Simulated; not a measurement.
Rg, 111 electrons, occupied as [Rn] 5f14 6d10 7s1 (a chosen configuration; the ground configuration is not known). Calculated with a radial shooting solver on a logarithmic mesh with Libxc functionals: scalar-relativistic Kohn-Sham, BLYP, spin-polarised, spherical densities, point nucleus; open shells are filled with parallel spins first (spin-orbit coupling, left out, can overturn this in heavy ions).

Unscreened Slater integrals over Kohn-Sham orbitals (cm^-1). They are taken over the spin-up orbitals.

| integral | value |
|---|---|
| F0(6d,6d) | 106740 |
| F2(6d,6d) | 55166 |
| F4(6d,6d) | 36397 |
| F0(6d,7s) | 87289 |
| G2(6d,7s) | 31932 |
| F0(6d,6p) | 126310 |
| F2(6d,6p) | 59502 |
| G1(6d,6p) | 65329 |
| G3(6d,6p) | 40940 |
| F0(6d,5f) | 136740 |
| F2(6d,5f) | 38330 |
| F4(6d,5f) | 18656 |
| G1(6d,5f) | 12662 |
| G3(6d,5f) | 11344 |
| G5(6d,5f) | 9143.3 |
| F0(7s,7s) | 77466 |
| F0(7s,6p) | 95493 |
| G1(7s,6p) | 10424 |
| F0(7s,5f) | 99810 |
| G3(7s,5f) | 3790.9 |
| F0(6p,6p) | 164590 |
| F2(6p,6p) | 90068 |
| F0(6p,5f) | 193300 |
| F2(6p,5f) | 78054 |
| G2(6p,5f) | 37647 |
| G4(6p,5f) | 30005 |
| F0(5f,5f) | 271150 |
| F2(5f,5f) | 138220 |
| F4(5f,5f) | 92187 |
| F6(5f,5f) | 68529 |

Timing: the calculation behind this took 0.54 s (wall time) on one thread (processor not recorded).
